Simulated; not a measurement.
Born–Oppenheimer molecular dynamics of C2H10BN (14 atoms, charge 0, multiplicity 1). It starts at the highest image of a converged band. Of that band: The profile has 2 maxima (images 2, 4) with wells between them (image 3): this band takes more than one step, which may be the mechanism or a detour left from its start path. Neighbouring images differ by up to 2.2 eV, so the band resolves the path poorly. A vibrational analysis at the climbing image gives one clearly imaginary mode, 1354i cm⁻¹: a first-order saddle point.

The calculation used RKS r2SCAN-D4/6-31G.

```yaml
ensemble: NVE (velocity Verlet)
time_step: 0.5 fs
steps_asked: 160
starting_velocities_drawn_for: 300 K
seed: 12127
```

Frames 1 fs apart, positions in Å, forces in eV/Å.

Velocities at 35.0 fs (Å/ps):

```
B 1.11 -2.71 -1.57
C -7.76 -6.84 1.47
H 20.87 -7.00 5.55
H 9.05 0.11 6.95
H 17.64 2.38 105.06
N 5.47 11.23 4.73
C 0.68 -1.48 -8.16
H -4.31 14.05 -8.84
H -12.71 9.26 -26.12
H 30.31 -5.53 3.35
H -23.59 -36.04 -41.49
H -15.54 9.93 -19.88
H -19.23 -2.38 6.37
H -5.87 -12.70 -0.06
```

```xyz
14
Properties=species:S:1:pos:R:3:forces:R:3 time_fs=35.0 energy_less_start_eV=-0.780 T=803
B -0.861 -0.593 0.066 -0.23 0.59 -1.89
C -0.129 -1.481 1.083 2.73 0.29 -0.07
H -0.717 -0.845 -1.113 0.23 -0.10 -0.18
H -2.009 -0.332 0.223 -0.62 0.53 0.45
H 0.606 1.448 0.914 -2.15 -1.40 -2.41
N -0.015 1.060 0.039 -0.25 1.95 0.69
C 0.747 1.352 -1.263 0.06 0.01 0.87
H -0.310 -1.072 2.046 -0.29 0.09 1.60
H 0.952 -1.178 0.870 -0.55 -0.85 0.37
H -0.160 -2.578 1.131 -0.36 0.25 -0.36
H -0.881 1.665 -0.100 1.14 -0.69 1.18
H 1.372 2.248 -1.135 0.20 -0.32 0.01
H 0.041 1.585 -2.057 -0.26 -0.32 -0.06
H 1.302 0.455 -1.507 0.36 -0.03 -0.20
14
Properties=species:S:1:pos:R:3:forces:R:3 time_fs=36.0 energy_less_start_eV=-0.428 T=577
B -0.860 -0.595 0.064 -0.18 0.46 -1.76
C -0.136 -1.488 1.084 2.78 0.57 -0.04
H -0.695 -0.852 -1.108 0.16 -0.07 -0.24
H -2.003 -0.329 0.232 -0.67 0.56 0.37
H 0.613 1.443 1.006 -2.55 -1.34 -3.50
N -0.009 1.072 0.044 -0.01 1.44 1.20
C 0.748 1.351 -1.271 0.02 -0.02 1.11
H -0.316 -1.058 2.045 -0.21 -0.07 1.42
H 0.936 -1.173 0.846 -0.48 -0.81 0.48
H -0.131 -2.582 1.133 -0.48 0.17 -0.30
H -0.899 1.626 -0.135 1.17 -0.37 1.50
H 1.357 2.256 -1.155 0.32 -0.34 -0.01
H 0.021 1.581 -2.051 -0.16 -0.39 -0.02
H 1.298 0.443 -1.508 0.30 0.19 -0.20
14
Properties=species:S:1:pos:R:3:forces:R:3 time_fs=37.0 energy_less_start_eV=-0.246 T=460
B -0.859 -0.597 0.060 -0.27 0.36 -1.57
C -0.140 -1.494 1.085 2.51 0.97 0.38
H -0.672 -0.860 -1.106 0.07 -0.03 -0.26
H -2.003 -0.321 0.245 -0.54 0.53 0.25
H 0.595 1.426 1.065 -2.52 -1.12 -4.00
N -0.004 1.085 0.050 0.21 0.70 1.32
C 0.748 1.349 -1.278 -0.09 -0.09 1.26
H -0.323 -1.044 2.057 -0.05 -0.39 0.83
H 0.917 -1.175 0.827 -0.22 -0.69 0.55
H -0.107 -2.585 1.132 -0.60 0.07 -0.23
H -0.906 1.584 -0.157 0.88 0.05 1.63
H 1.346 2.261 -1.175 0.42 -0.31 -0.03
H -0.001 1.573 -2.045 -0.01 -0.45 0.06
H 1.296 0.432 -1.511 0.21 0.39 -0.18
14
Properties=species:S:1:pos:R:3:forces:R:3 time_fs=38.0 energy_less_start_eV=-0.272 T=477
B -0.859 -0.599 0.055 -0.45 0.26 -1.33
C -0.143 -1.500 1.087 2.01 1.33 0.90
H -0.648 -0.868 -1.106 -0.04 0.02 -0.24
H -2.008 -0.308 0.260 -0.26 0.44 0.08
H 0.554 1.399 1.086 -2.24 -0.85 -4.10
N 0.002 1.098 0.057 0.52 -0.06 1.25
C 0.749 1.347 -1.284 -0.25 -0.15 1.37
H -0.331 -1.034 2.077 0.12 -0.74 0.14
H 0.895 -1.184 0.812 0.20 -0.50 0.56
H -0.089 -2.587 1.129 -0.70 -0.04 -0.16
H -0.905 1.542 -0.162 0.32 0.49 1.58
H 1.339 2.264 -1.195 0.49 -0.25 -0.04
H -0.023 1.561 -2.038 0.15 -0.47 0.14
H 1.297 0.425 -1.516 0.12 0.52 -0.14
14
Properties=species:S:1:pos:R:3:forces:R:3 time_fs=39.0 energy_less_start_eV=-0.462 T=598
B -0.859 -0.600 0.048 -0.65 0.15 -1.06
C -0.143 -1.504 1.090 1.40 1.55 1.30
H -0.624 -0.877 -1.109 -0.16 0.06 -0.18
H -2.016 -0.291 0.276 0.06 0.31 -0.10
H 0.491 1.363 1.067 -1.57 -0.49 -3.55
N 0.007 1.111 0.064 0.65 -0.80 0.69
C 0.749 1.346 -1.289 -0.43 -0.14 1.51
H -0.338 -1.031 2.099 0.27 -0.99 -0.42
H 0.875 -1.198 0.803 0.70 -0.27 0.53
H -0.078 -2.589 1.124 -0.79 -0.12 -0.11
H -0.900 1.504 -0.153 -0.34 0.84 1.36
H 1.336 2.264 -1.215 0.50 -0.20 -0.05
H -0.044 1.544 -2.031 0.29 -0.45 0.19
H 1.299 0.423 -1.522 0.07 0.55 -0.10
14
Properties=species:S:1:pos:R:3:forces:R:3 time_fs=40.0 energy_less_start_eV=-0.649 T=714
B -0.859 -0.602 0.041 -0.80 0.03 -0.77
C -0.143 -1.507 1.093 0.84 1.58 1.46
H -0.602 -0.884 -1.113 -0.28 0.11 -0.10
H -2.023 -0.271 0.290 0.35 0.17 -0.27
H 0.414 1.322 1.016 -0.16 0.11 -1.43
N 0.014 1.124 0.072 -0.04 -1.55 -1.34
C 0.750 1.344 -1.292 -0.60 -0.04 1.69
H -0.343 -1.038 2.116 0.36 -1.09 -0.75
H 0.862 -1.214 0.799 1.14 -0.07 0.48
H -0.074 -2.593 1.118 -0.86 -0.13 -0.08
H -0.899 1.475 -0.131 -0.82 1.00 1.03
H 1.338 2.262 -1.236 0.44 -0.16 -0.05
H -0.062 1.524 -2.021 0.37 -0.40 0.20
H 1.301 0.426 -1.529 0.07 0.45 -0.06
14
Properties=species:S:1:pos:R:3:forces:R:3 time_fs=41.0 energy_less_start_eV=-0.488 T=609
B -0.860 -0.603 0.032 -0.84 -0.08 -0.49
C -0.142 -1.509 1.098 0.52 1.46 1.31
H -0.583 -0.891 -1.118 -0.39 0.14 -0.03
H -2.027 -0.249 0.302 0.55 0.03 -0.41
H 0.336 1.283 0.953 2.18 0.98 3.49
N 0.020 1.136 0.079 -2.03 -2.38 -6.12
C 0.749 1.342 -1.294 -0.72 0.13 1.92
H -0.344 -1.055 2.127 0.38 -1.03 -0.81
H 0.859 -1.231 0.800 1.31 0.05 0.46
H -0.078 -2.598 1.111 -0.88 -0.08 -0.07
H -0.905 1.455 -0.099 -0.89 0.96 0.64
H 1.344 2.258 -1.258 0.32 -0.15 -0.04
H -0.076 1.499 -2.010 0.39 -0.29 0.15
H 1.304 0.433 -1.536 0.10 0.26 0.00
14
Properties=species:S:1:pos:R:3:forces:R:3 time_fs=42.0 energy_less_start_eV=-0.124 T=387
B -0.862 -0.604 0.024 -0.73 -0.15 -0.21
C -0.141 -1.510 1.103 0.54 1.23 0.82
H -0.567 -0.896 -1.123 -0.47 0.17 0.03
H -2.026 -0.227 0.311 0.64 -0.10 -0.51
H 0.278 1.253 0.924 3.87 1.39 8.04
N 0.025 1.146 0.082 -3.79 -2.66 -10.46
C 0.748 1.341 -1.295 -0.73 0.33 2.12
H -0.341 -1.082 2.129 0.33 -0.82 -0.59
H 0.869 -1.248 0.805 1.14 0.05 0.51
H -0.091 -2.603 1.103 -0.87 0.04 -0.09
H -0.920 1.444 -0.060 -0.55 0.82 0.26
H 1.353 2.253 -1.280 0.16 -0.15 -0.02
H -0.087 1.472 -1.997 0.33 -0.16 0.03
H 1.309 0.443 -1.544 0.15 0.02 0.07
14
Properties=species:S:1:pos:R:3:forces:R:3 time_fs=43.0 energy_less_start_eV=-0.391 T=549
B -0.864 -0.606 0.015 -0.48 -0.15 0.07
C -0.139 -1.509 1.110 0.84 0.90 0.02
H -0.556 -0.899 -1.129 -0.54 0.16 0.06
H -2.019 -0.205 0.314 0.61 -0.21 -0.56
H 0.256 1.236 0.966 3.05 0.79 5.12
N 0.027 1.154 0.078 -3.28 -2.00 -7.19
C 0.747 1.339 -1.294 -0.63 0.49 2.16
H -0.336 -1.116 2.127 0.20 -0.48 -0.10
H 0.890 -1.264 0.815 0.68 -0.02 0.59
H -0.112 -2.609 1.095 -0.80 0.17 -0.12
H -0.940 1.441 -0.020 -0.01 0.70 -0.08
H 1.364 2.246 -1.302 -0.02 -0.14 0.02
H -0.094 1.443 -1.984 0.22 -0.02 -0.13
H 1.314 0.452 -1.551 0.18 -0.19 0.15
14
Properties=species:S:1:pos:R:3:forces:R:3 time_fs=44.0 energy_less_start_eV=-0.649 T=712
B -0.867 -0.608 0.006 -0.12 -0.10 0.36
C -0.136 -1.508 1.116 1.23 0.52 -0.93
H -0.550 -0.902 -1.133 -0.57 0.13 0.05
H -2.006 -0.186 0.312 0.46 -0.28 -0.55
H 0.263 1.226 1.056 1.60 0.25 -0.47
N 0.027 1.161 0.069 -2.26 -1.45 -1.22
C 0.745 1.338 -1.291 -0.44 0.55 2.01
H -0.328 -1.155 2.123 0.03 -0.08 0.55
H 0.917 -1.281 0.830 0.10 -0.13 0.66
H -0.141 -2.612 1.086 -0.69 0.30 -0.16
H -0.960 1.445 0.021 0.58 0.60 -0.32
H 1.375 2.239 -1.324 -0.19 -0.09 0.07
H -0.100 1.413 -1.972 0.11 0.11 -0.31
H 1.321 0.461 -1.556 0.15 -0.31 0.25
14
Properties=species:S:1:pos:R:3:forces:R:3 time_fs=45.0 energy_less_start_eV=-0.478 T=607
B -0.870 -0.609 -0.002 0.30 -0.02 0.66
C -0.133 -1.507 1.122 1.52 0.19 -1.71
H -0.549 -0.902 -1.137 -0.56 0.08 0.02
H -1.989 -0.169 0.305 0.22 -0.31 -0.51
H 0.285 1.218 1.143 0.75 0.07 -3.51
N 0.026 1.167 0.059 -1.75 -1.30 2.20
C 0.742 1.337 -1.287 -0.23 0.47 1.74
H -0.320 -1.195 2.125 -0.14 0.26 1.09
H 0.945 -1.298 0.852 -0.41 -0.22 0.67
H -0.176 -2.613 1.075 -0.54 0.37 -0.20
H -0.975 1.454 0.057 1.05 0.53 -0.51
H 1.383 2.230 -1.345 -0.33 -0.01 0.13
H -0.104 1.385 -1.963 0.05 0.22 -0.44
H 1.330 0.466 -1.559 0.07 -0.33 0.38
14
Properties=species:S:1:pos:R:3:forces:R:3 time_fs=46.0 energy_less_start_eV=-0.245 T=460
B -0.873 -0.611 -0.010 0.74 0.05 0.93
C -0.128 -1.506 1.126 1.55 0.02 -1.98
H -0.554 -0.903 -1.141 -0.52 0.03 -0.04
H -1.969 -0.155 0.293 -0.08 -0.31 -0.42
H 0.314 1.212 1.197 0.30 0.04 -4.62
N 0.023 1.172 0.050 -1.38 -1.31 3.65
C 0.740 1.337 -1.281 -0.10 0.28 1.36
H -0.314 -1.232 2.136 -0.24 0.43 1.20
H 0.969 -1.318 0.880 -0.75 -0.27 0.60
H -0.217 -2.610 1.062 -0.36 0.40 -0.23
H -0.979 1.469 0.089 1.27 0.51 -0.67
H 1.389 2.221 -1.365 -0.42 0.10 0.19
H -0.108 1.359 -1.958 0.07 0.29 -0.48
H 1.339 0.468 -1.559 -0.07 -0.26 0.51
```

Of the whole run (80 fs, mean temperature of the second half 694 K): The conserved energy stayed within 0.79 meV per atom of its start (net change -0.24 meV per atom), so the integration is sound. The system heated up, since it started high on the potential surface and ran downhill. A run of 0.08 ps of so small a system gives no equilibrium averages. The orbitals stay closed-shell, which can raise the energy where a bond breaks towards radicals; this wasn't checked here. Limits of this set-up: no polarisation functions.

Time of the run: 12 min on 1 thread of Arm Neoverse V1, on a shared host, peak memory 0.13 GiB.
